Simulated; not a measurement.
`[SiH3][AlH][Br]` + `C=N` → `C=[N][AlH][SiH3]` + HBr  (ligand exchange at the Al–Br bond)

Calculated with an electronic-structure code (gas phase, PBE0-D4/def2-TZVP geometries, no zero-point term in ΔE). CCSD(T)/CBS adds triple-zeta CCSD(T) − MP2 to the extrapolated MP2 energy (def2 sets, frozen cores). This one scheme is used for every species. Functionals use def2-TZVPP. For Br outer-core shells are correlated without core-valence functions, which leaves a few kJ/mol of doubt a bond. Scalar relativity is left out up to krypton. Each species was taken in one conformer, which may not be the lowest.

| species | BHLYP energy (Eh) |
| --- | --- |
| `[SiH3][AlH][Br]` | -3108.54407 |
| `C=N` | -94.60852 |
| `C=[N][AlH][SiH3]` | -628.37111 |
| HBr | -2574.74867 |

(1) Work out ΔE.

Largest T1 diagnostic among the species: 0.015.

Results:

(1) ΔE = (-628.37111) + (-2574.74867) − (-3108.54407) − (-94.60852) = 0.03281 Eh = +86.1 kJ/mol. CCSD(T)/CBS gives +89.4 kJ/mol.

From BLYP to BHLYP (50 % exact exchange), in def2-TZVPP and without D4, ΔE moves by +13.9 kJ/mol. At CCSD(T), def2-SVP lies −8.8 kJ/mol from the extrapolated value and def2-TZVPP −4.0 kJ/mol. In def2-TZVPP, CCSD(T) changes the Hartree–Fock value by −13.0 kJ/mol (the triples alone add −1.8 kJ/mol) and MP2 changes it by −11.9 kJ/mol.

Wall-clock times of runs on species here (2 to 10 atoms): CCSD(T)/def2-SVP single point (4 runs), 0.45 to 3.3 s each; PBE0-D4/def2-TZVP vibrational analysis (4 runs), 3.5 s to 2.1 min each. They ran on 2 threads of various AMD EPYC and Intel Xeon processors (where recorded). Some hosts were shared, and the program was a development build.
